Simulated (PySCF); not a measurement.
# Magnetisability: `O=c1ccscc1CCF`, C$_{7}$H$_{7}$FOS

Molfile (atoms numbered from 1):
```
C7H7FOS
     RDKit          3D

 17 17  0  0  0  0  0  0  0  0999 V2000
   -0.4539   -1.7913    1.0924 O   0  0  0  0  0  0  0  0  0  0  0  0
   -0.8427   -0.8353    0.4316 C   0  0  0  0  0  0  0  0  0  0  0  0
   -2.2274   -0.3871    0.4849 C   0  0  0  0  0  0  0  0  0  0  0  0
   -2.7418    0.6573   -0.1777 C   0  0  0  0  0  0  0  0  0  0  0  0
   -1.8601    1.6849   -1.2419 S   0  0  0  0  0  0  0  0  0  0  0  0
   -0.2867    0.9846   -1.1674 C   0  0  0  0  0  0  0  0  0  0  0  0
    0.0704   -0.0899   -0.4461 C   0  0  0  0  0  0  0  0  0  0  0  0
    1.4971   -0.5660   -0.4462 C   0  0  0  0  0  0  0  0  0  0  0  0
    2.2402    0.0041    0.7589 C   0  0  0  0  0  0  0  0  0  0  0  0
    2.3410    1.3720    0.6496 F   0  0  0  0  0  0  0  0  0  0  0  0
   -2.8689   -0.9688    1.1330 H   0  0  0  0  0  0  0  0  0  0  0  0
   -3.7797    0.9398   -0.0889 H   0  0  0  0  0  0  0  0  0  0  0  0
    0.4279    1.5151   -1.7791 H   0  0  0  0  0  0  0  0  0  0  0  0
    1.5035   -1.6526   -0.3525 H   0  0  0  0  0  0  0  0  0  0  0  0
    2.0075   -0.2672   -1.3624 H   0  0  0  0  0  0  0  0  0  0  0  0
    3.2623   -0.3820    0.8133 H   0  0  0  0  0  0  0  0  0  0  0  0
    1.7042   -0.2056    1.6886 H   0  0  0  0  0  0  0  0  0  0  0  0
  1  2  2  0
  2  3  1  0
  3  4  2  0
  4  5  1  0
  5  6  1  0
  6  7  2  0
  7  8  1  0
  8  9  1  0
  9 10  1  0
  7  2  1  0
  3 11  1  0
  4 12  1  0
  6 13  1  0
  8 14  1  0
  8 15  1  0
  9 16  1  0
  9 17  1  0
M  END
```

Method used: PySCF, GIAO B3LYP/pcSseg-1 magnetisability, rotational g tensor and spin-rotation constants, non-relativistic, gas phase. Geometry: GFN2-xTB.

**Question.** How diamagnetic is it, and how anisotropic?

**Answer.** Isotropic -1357 × 10⁻³⁰ J/T², or -81.7 × 10⁻⁶ cm³/mol; principal values -1783, -1161, -1127 × 10⁻³⁰ J/T², anisotropy 640 × 10⁻³⁰ J/T² (root of half the summed squared differences of the principal values). The susceptibility is in cgs units.

**Question.** Split it along the inertial axes a, b, c into diamagnetic and paramagnetic parts about the centre of mass, with the quadrupole moment.

**Answer.** 
```csv
axis,χ (10⁻⁶ cm³/mol),diamagnetic (10⁻⁶ cm³/mol),paramagnetic (10⁻⁶ cm³/mol),summed x² of all electrons (Å²),quadrupole Θ (D Å)
a,-73.0,-770.9,697.9,292.5,+12.06
b,-70.9,-1409.9,1339.1,141.9,-11.26
c,-101.3,-1843.0,1741.7,39.8,-0.80
```
Anisotropies 2χaa − χbb − χcc = +26.2 and 2χbb − χaa − χcc = +32.6 × 10⁻⁶ cm³/mol. Θ is traceless in Buckingham's convention.

**Question.** And the rotational g tensor?

**Answer.** 
```csv
axis,rotational constant (GHz),g,nuclear part,electronic part
a,1.7529,-0.0408,0.5340,-0.5747
b,0.8873,-0.0158,0.5424,-0.5582
c,0.6580,-0.0042,0.5342,-0.5384
```
Asymmetric top; isotopes 12C, 19F, 1H, 16O, 32S; no vibrational averaging.

Time and hardware: the PySCF run behind this (17 atoms in its input) took 83 s (wall time) on one thread of Arm Neoverse N1, with a peak memory of 1 GiB. The host was shared, so the time is rough.
